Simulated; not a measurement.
Input (PBE0/def2-QZVPP):
A basis named .json is the Basis Set Exchange file of that set.

Input:
```yaml
crystal:
  periodic: [false, false, false]
  atoms:
    - {symbol: Li, position_ang: [-1.10544332, -0.64455546, -0.93118323]}
    - {symbol: C, position_ang: [0.27006175, 0.15746604, 0.22748971]}
    - {symbol: H, position_ang: [0.85191820, -0.59472364, 0.77579538]}
    - {symbol: H, position_ang: [-0.15466566, 0.82698661, 0.98665647]}
    - {symbol: H, position_ang: [0.99870689, 0.75660719, -0.33384040]}
basis:
  gaussian:
    orbitals: def2-QZVPP.json
hamiltonian:
  xc: {name: PBE0}
```

End of the output:

```
integrals: 0.04 GiB planned
532 factors; their error is unknown
mean field: 0.57 GiB planned
mean field evaluation 1: about -1279.1815 eV, gradient 6.1e1 eV
mean field evaluation 2: about -1253.3875 eV, gradient 8.4e1 eV
mean field evaluation 4: about -1288.1968 eV, gradient 2.2e0 eV
mean field evaluation 8: about -1288.2173 eV, gradient 4.1e-2 eV
mean field evaluation 16: about -1288.2034 eV, gradient 4.0e-5 eV
mean field -1288.20337777 eV, -47.3406009573 hartree, gradient 4.0e-5 eV, S^2 0.000000; 0 other end points of the search recorded, 0 dependent functions left out
reference -1288.20342512 eV, -47.3406026974 hartree; 6, 6 occupied and 176, 176 virtual orbitals, 532 factors
Total energy: -1288.20342512 eV, -47.3406026974 hartree
```
